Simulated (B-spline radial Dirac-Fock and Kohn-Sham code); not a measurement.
# Magnetic form factor of the 4f shell of Ra³⁹⁺

System: radium as Ra³⁹⁺, configuration 1s2 2s2 2p6 3s2 3p6 3d10 4s2 4p6 4d10 4f3.

Level of theory: configuration-average Dirac-Fock orbitals; a radial B-spline solver. ⟨j_K⟩ is the integral of the 4f radial density with the spherical Bessel function j_K(4πsr), s = sin θ/λ.

Hund's rules give S = 3/2, L = 6, J = 9/2 for 4f3, so g = 0.727, and the dipole approximation is F = ⟨j0⟩ + C₂⟨j2⟩ with C₂ = (2 − g)/g = 1.750.

```
s (Å⁻¹)    ⟨j0⟩    ⟨j2⟩    ⟨j4⟩    ⟨j6⟩  F (dipole)
      0  1.0000  0.0000  0.0000  0.0000      1.0000
   0.06  0.9968  0.0013  0.0000  0.0000      0.9990
   0.08  0.9943  0.0023  0.0000  0.0000      0.9983
    0.1  0.9911  0.0036  0.0000  0.0000      0.9973
   0.12  0.9872  0.0051  0.0000  0.0000      0.9961
   0.15  0.9801  0.0079  0.0000  0.0000      0.9940
   0.18  0.9714  0.0114  0.0001  0.0000      0.9913
   0.22  0.9576  0.0168  0.0001  0.0000      0.9870
   0.27  0.9368  0.0249  0.0002  0.0000      0.9805
   0.33  0.9070  0.0365  0.0005  0.0000      0.9708
    0.4  0.8663  0.0519  0.0011  0.0000      0.9572
   0.49  0.8059  0.0743  0.0024  0.0001      0.9358
    0.6  0.7228  0.1037  0.0051  0.0002      0.9042
   0.74  0.6085  0.1412  0.0107  0.0005      0.8556
   0.91  0.4679  0.1816  0.0211  0.0015      0.7858
   1.11  0.3154  0.2153  0.0380  0.0041      0.6922
   1.37  0.1569  0.2314  0.0640  0.0104      0.5618
```

Radial moments of the shell: ⟨r²⟩ = 0.1213, ⟨r⁴⟩ = 0.02346, ⟨r⁶⟩ = 0.006645 in powers of bohr.

Values without a named source are computed, but for edge energies of neutral atoms, which are taken from tables.
